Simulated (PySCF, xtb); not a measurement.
C2H6F2Si, SMILES C[C@@H](F)[SiH2]F.

GFN2-xTB in xtb 6.7.1 at its own geometry gives an orbital gap of 5.48 eV and a dipole moment of 3.02 D.

The structure is a stationary point at PBE0-D3(BJ)/def2-SVP. The structure was generated by enumeration; whether it is a known compound was not checked. One conformer was computed; it need not be the lowest.

Task: What does CAM-B3LYP/def2-TZVP run with PySCF give? (Estimate from the structure and the level; the computed values follow.)

Result: gap 10.89 eV (levels -9.90 and 0.98 eV), dipole 2.69 D.
